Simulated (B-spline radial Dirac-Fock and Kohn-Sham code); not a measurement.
# Form factor and incoherent scattering function of Xe⁴⁰⁺

System: xenon as Xe⁴⁰⁺, configuration [Ne] 3s2 3p2.

These are calculated numbers from an atomic code on a B-spline grid; the model is Dirac-Fock orbitals of the configuration average with a finite nucleus. f₀ is the Fourier transform of the spherical electron density, S the Waller-Hartree incoherent function, and s = sin θ/λ. The electron scattering factor follows from the Mott-Bethe formula f_e = 0.023934 Å⁻¹·(Z − f₀)/s².

| s (Å⁻¹) | f₀ | S | f_e (Å) |
| --- | --- | --- | --- |
| 0 | 14.000 | 0.000 | – |
| 0.08 | 13.979 | 0.027 | 149.664 |
| 0.09 | 13.974 | 0.035 | 118.269 |
| 0.12 | 13.954 | 0.062 | 66.560 |
| 0.15 | 13.928 | 0.096 | 42.626 |
| 0.18 | 13.897 | 0.138 | 29.625 |
| 0.23 | 13.832 | 0.223 | 18.174 |
| 0.29 | 13.735 | 0.350 | 11.459 |
| 0.36 | 13.595 | 0.530 | 7.462 |
| 0.45 | 13.377 | 0.807 | 4.801 |
| 0.56 | 13.058 | 1.200 | 3.125 |
| 0.7 | 12.583 | 1.763 | 2.023 |
| 0.87 | 11.928 | 2.491 | 1.330 |
| 1.09 | 11.014 | 3.425 | 0.866 |
| 1.35 | 9.929 | 4.425 | 0.579 |
| 1.69 | 8.637 | 5.506 | 0.380 |
| 2.11 | 7.351 | 6.565 | 0.251 |
| 2.63 | 6.178 | 7.652 | 0.165 |
| 3.29 | 5.056 | 8.840 | 0.108 |
| 4.1 | 3.907 | 10.035 | 0.071 |
| 5.12 | 2.761 | 11.124 | 0.047 |
| 6.39 | 1.881 | 11.966 | 0.031 |
| 7.98 | 1.376 | 12.576 | 0.020 |

f₀ starts at the number of electrons, 14, and has fallen to half at s ≈ 2.27 Å⁻¹. The sum of ⟨r²⟩ over the electrons is 0.4362 bohr². For an ion f_e diverges as s goes to zero, because of the net charge.
